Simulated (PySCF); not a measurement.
Structure problem from calculated spectra and properties.

Formula: C6H6BBrO2.

| Quantity | Value |
| --- | --- |
| NMR, other nuclei | isotropic shieldings of nuclei other than C and H, by class: 76 (1 B), 223 (2 O), 1999 (1 Br) ppm [GIAO B97-2/pcSseg-1] |
| UV, strongest line | among the 10 lowest singlet transitions: S6/S7 at 6.78 eV (183 nm, f = 0.653 summed over these states) [TDDFT wB97X-D/def2-SVPD] |
| 13C NMR | chemical shifts (computed TMS as zero) by class: 144.2 (1 C), 139.3 (2 C), 133.7 (2 C), 130.0 (1 C) ppm [GIAO B97-2/pcSseg-1] |
| Valence photoelectron | vertical ionisation energy: 8.81 eV [ΔSCF wB97X-D/def2-SVPD] |
| 1H NMR | chemical shifts (computed TMS as zero) by class: 8.00 (2 H), 7.48 (2 H), 2.93 (2 H) ppm [GIAO B97-2/pcSseg-1] |
| Dipole | 4.23 D [wB97X-D/def2-SVPD] |
| Rotational structure | rotational constants A, B, C: 3.662, 0.353, 0.322 GHz [PBE0-D3(BJ)/def2-SVP] |

Gas-phase values; electronic properties from PySCF, density fitting. Levels stand in brackets. Geometry: PBE0-D3(BJ)/def2-SVP, one conformer, isolated molecule. Relativistic effects, spin–orbit coupling among them, are left out although an element past zinc is present. NMR classes are plain means over equivalent atoms (diastereotopic ones count apart unless rotation or inversion swaps them), as if these changed places fast.

Problem. Propose a structure and show how it fits.

Solution. Numbering: `[OH:1][B:2]([OH:3])[c:4]1[cH:5][cH:6][c:7]([Br:8])[cH:9][cH:10]1`. 6 carbons fall into 4 classes; from least to most shielded: aromatic C–Br carbon [C7] (144.2 ppm), aromatic CH carbon [C5/C10] (139.3 ppm, 2 C), aromatic CH carbon [C6/C9] (133.7 ppm, 2 C), substituted aromatic carbon [C4] (130.0 ppm). Hydrogen classes from least to most shielded: 2 H on 2 aromatic CH carbons, C5/C10 (8.00 ppm), 2 H on 2 aromatic CH carbons, C6/C9 (7.48 ppm), 2 H on 2 boron-bound oxygens, O1/O3 (2.93 ppm). The other shieldings belong to: 76 ppm, three-coordinate boron [B2]; 223 ppm, boron-bound oxygen [O1/O3]; 1999 ppm, aryl bromine [Br8]. The first electron is taken from the HOMO, whose largest Löwdin shares are 0.31 on the aryl bromine, 0.18 on the aromatic C–Br carbon and 0.17 on the substituted aromatic carbon. By its constants the optimised geometry is an asymmetric top. Structure: 4-bromophenylboronic acid, `OB(O)c1ccc(Br)cc1`. The assignments are read from this structure; whether some other isomer fits the data as well wasn't checked. NMR values of atoms bound to Br lack the spin–orbit term that these neighbours bring.

Shape of the structure used: `[OH:1][B:2]([OH:3])[c:4]1[cH:5][cH:6][c:7]([Br:8])[cH:9][cH:10]1`: O1–B2–C4–C5 -177°, H–O1–B2–O3 1°, H–O3–B2–O1 1°.

Wall times with 16 atoms in the input: B97-2/pcSseg-1 NMR shielding, 20 s; PBE0-D3(BJ)/def2-SVP geometry optimisation, 79 s; TDDFT wB97X-D/def2-SVPD, 1.9 min. They ran on one thread of AMD EPYC 9R45. Each time covers all that its run computed. The hosts were shared, so the times are rough.
